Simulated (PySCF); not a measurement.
Constitutional and geometric isomers with formula CH3B2N. Isolated molecules, 0 K electronic values unless said otherwise. One relaxed conformer stands for each flexible species; it need not be the lowest. Strings in code marks are SMILES.

The four lowest singlet excitations (Tamm–Dancoff). Level of theory: PBE0-D3(BJ)/def2-TZVP in PySCF. Excitations are Tamm–Dancoff values on a coarser integration grid. The basis has no diffuse functions, so Rydberg states are missing or too high.

| state | energy (eV) | wavelength (nm) | oscillator strength |
|---|---|---|---|
| S1 | 3.36 | 370 | 0.005 |
| S2 | 4.83 | 257 | 0.072 |
| S3 | 5.79 | 214 | 0.125 |
| S4 | 5.87 | 211 | 0.001 |

Question: Say which member gives these states.
(A) `NC1=BB1`
(B) `B=NB=C`
(C) `BB=C=N`
(D) `NB1B=C1`

Answer: D, `NB1B=C1`
